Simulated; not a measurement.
Species: Ts-. Configuration: [Rn] 5f14 6d10 7s2 7p6. All-electron calculation, scalar-relativistic Kohn-Sham, LDA (Slater exchange, Perdew-Wang correlation), spin-polarised, spherical densities, finite nucleus; Fermi nuclear charge, rms radius 6.13 fm (estimated from 0.836 A^(1/3) + 0.57 fm); hard spherical wall at 15 bohr. Program: a radial shooting solver on a logarithmic mesh with Libxc functionals.

Local quantities along the radius. ELF = 1/(1 + alpha^2) is the electron localisation function; alpha = (tau - tau_W)/tau_unif compares the Pauli kinetic energy density with that of the uniform gas (summed over spins); 4 pi r^2 rho is in e/bohr; s = |grad rho|/(2 (3 pi^2)^(1/3) rho^(4/3)) is the reduced gradient. tau is taken from the large components.

r (bohr),ELF,alpha,4 pi r^2 rho,s
0.0009839,1.000,0.01706,88.90,0.9730
0.001366,0.999,0.02437,115.5,0.8743
0.001911,0.999,0.03758,144.9,0.8082
0.002653,0.996,0.06256,171.2,0.7767
0.003713,0.986,0.1181,188.8,0.7772
0.005154,0.942,0.2490,190.2,0.8032
0.007212,0.744,0.5865,174.7,0.8182
0.01001,0.412,1.194,157.2,0.7079
0.01401,0.356,1.344,164.9,0.4222
0.01961,0.612,0.7961,210.4,0.2881
0.02722,0.759,0.5633,248.6,0.3694
0.03808,0.585,0.8425,225.3,0.4824
0.05287,0.348,1.369,196.8,0.3211
0.07398,0.616,0.7889,239.5,0.2060
0.1027,0.625,0.7743,228.3,0.3821
0.1437,0.348,1.368,172.7,0.2601
0.1995,0.670,0.7019,197.3,0.2258
0.2792,0.492,1.016,125.6,0.4977
0.3875,0.413,1.193,83.46,0.2080
0.5423,0.629,0.7680,77.46,0.3516
0.7528,0.437,1.136,42.55,0.4572
1.053,0.551,0.9031,24.84,0.4616
1.462,0.494,1.013,12.72,0.6175
2.046,0.461,1.081,5.792,0.6970
2.841,0.593,0.8291,2.790,0.8247
3.975,0.588,0.8364,1.077,1.251
5.518,0.323,1.448,0.2787,2.244
7.722,0.055,4.139,0.03982,4.869
10.72,0.003,18.67,0.002986,13.44

On this mesh the ELF has minima near r = 0.012, 0.053, 0.14, 0.33, 0.75, 1.7 bohr, which separate the shells, and maxima near 0.027 (0.76), 0.087 (0.69), 0.24 (0.68), 0.54 (0.63), 1.1 (0.55), 3.4 (0.62).

Self-consistent cycle (total energy in hartree, residual of the potential): 1: -52871.61220, 2e+01; 2: -52870.81228, 1e+01; 3: -52864.23453, 9e-01; 4: -52863.53353, 2e-01; 5: -52863.49384, 3e-02; 6: -52863.49965, 5e-03; 7: -52863.50023, 3e-04; 8: -52863.50035, 8e-05; 9: -52863.50035, 5e-05; 10: -52863.50035, 2e-06; 11: -52863.50035, 1e-07; 12: -52863.50035, 1e-07; 13: -52863.50035, 2e-08.

The run behind this needed 0.48 s of wall time on one thread (processor not recorded).
